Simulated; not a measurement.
All-electron atom: Bh3+ in [Rn] 5f12 6d4 7p2 (not the ground configuration). Calculated with a radial shooting solver on a logarithmic mesh with Libxc functionals: scalar-relativistic Kohn-Sham, LDA (Slater exchange, Perdew-Wang correlation), spin-polarised, spherical densities, point nucleus; open shells are filled with parallel spins first (spin-orbit coupling, left out, can overturn this in heavy ions).

X-ray form factor f0, the Fourier transform of the density (f0(0) = 104):

sin(theta)/lambda (1/angstrom)  f0 (electrons)
0.05                                   102.843
0.1                                     99.746
0.15                                    95.515
0.2                                     90.855
0.25                                    86.144
0.3                                     81.533
0.4                                     72.907
0.5                                     65.404
0.6                                     59.113
0.8                                     49.413
1                                       42.314
1.25                                    35.757
1.5                                     30.728
2                                       22.917

The run behind this took 0.39 s of wall time on one thread of Arm Neoverse V2. The host was shared, so the time is rough.
